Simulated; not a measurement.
Values are calculated unless marked as measured or tabulated.
Ra, 88 electrons, occupied as [Hg] 6p5.75 7s2 7p0.25 (fractional occupations, a model configuration).

Level of theory: scalar-relativistic Kohn-Sham, BLYP, spin-polarised, spherical densities, finite nucleus; open shells are filled with parallel spins first (spin-orbit coupling, left out, can overturn this in heavy ions); Fermi nuclear charge, rms radius 5.7211 fm (a radial shooting solver on a logarithmic mesh with Libxc functionals).

Energy parts (eV):
part                       energy
total                  -679304.56
kinetic                 784503.24
electron-nucleus      -1707612.75
Hartree                 255701.90
exchange-correlation    -11896.94

Orbitals (lengths in bohr, moments of r in powers of bohr; r(90%) holds 90 % of the orbital's charge):
orbital,occ.,eigenvalue (eV),r(90%)
1s up,1,-104130.3,0.0269
1s down,1,-104130.3,0.0269
2s up,1,-19140.34,0.0954
2s down,1,-19140.33,0.0954
2p up,3,-16137.24,0.0922
2p down,3,-16137.23,0.0922
3s up,1,-4748.752,0.232
3s down,1,-4748.747,0.232
3p up,3,-3904.636,0.241
3p down,3,-3904.631,0.241
3d up,5,-3119.382,0.226
3d down,5,-3119.376,0.226
4s up,1,-1165.547,0.492
4s down,1,-1165.538,0.492
4p up,3,-889.2152,0.533
4p down,3,-889.2062,0.533
4d up,5,-593.3803,0.570
4d down,5,-593.3703,0.570
4f up,7,-273.6090,0.606
4f down,7,-273.5983,0.605
5s up,1,-243.2974,1.03
5s down,1,-243.2747,1.03
5p up,3,-160.7032,1.18
5p down,3,-160.6812,1.18
5d up,5,-70.2836,1.46
5d down,5,-70.2467,1.46
6s up,1,-35.9966,2.38
6s down,1,-35.8465,2.38
6p up,3,-17.4897,3.02
6p down,2.75,-17.3322,3.03
7s up,1,-3.5934,6.72
7s down,1,-3.5270,6.73
7p up,0.25,-1.1384,10.2
7p down,0,-1.0839,10.4

The highest occupied level is 7p up at -1.138 eV. The density falls to 0.001 e/bohr^3 at r = 5.57 bohr. The spin density at the nucleus is -1.569 e/bohr^3 (1s -0.226, 2s 0.073, 3s 0.082, 4s 0.048, 5s 0.157, 6s -1.653, 7s -0.049). Spin moment in Bohr magnetons: 0.5. The electron density at the nucleus is 4.85e+06 e/bohr^3 (large components only). Summed over all electrons, <r^2> = 118.4 bohr^2, which gives a Langevin (diamagnetic) susceptibility term of -93.8 x 10^-6 cm^3/mol.

The run behind this took 0.43 s (wall time) on one thread (processor not recorded).
